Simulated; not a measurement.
`OCBBr` + `NCN` → `NCNCO` + `BBr`  (substitution at a C–B bond)

Computed with an electronic-structure code on PBE0-D4/def2-TZVP structures; ΔE is electronic, products minus reactants. CCSD(T)/CBS adds triple-zeta CCSD(T) − MP2 to the extrapolated MP2 energy (def2 sets, frozen cores). For Br outer-core shells are correlated without core-valence functions, which leaves a few kJ/mol of doubt a bond. Scalar relativity is left out up to krypton. Each species was taken in one conformer, which may not be the lowest.

| species | MP2/CBS(def2) energy (Eh) |
| --- | --- |
| `OCBBr` | -2713.70641 |
| `NCN` | -151.00597 |
| `NCNCO` | -265.40594 |
| `BBr` | -2599.29177 |

Question: Work out ΔE.

Answer: ΔE = (-265.40594) + (-2599.29177) − (-2713.70641) − (-151.00597) = 0.01467 Eh = +9.2 kcal/mol. CCSD(T)/CBS gives +8.8 kcal/mol.

Largest T1 diagnostic among the species: 0.011.

In def2-TZVPP, CCSD(T) changes the Hartree–Fock value by +1.0 kcal/mol (the triples alone add −0.1 kcal/mol) and MP2 changes it by +1.3 kcal/mol.

Wall times of runs on species here: CCSD(T)/def2-TZVPP single point (4 runs), 4.1 s to 6.1 min each. They ran on 2 to 4 threads of Arm Neoverse N1 or Arm Neoverse V1 (where recorded). Some shared hosts; development build.
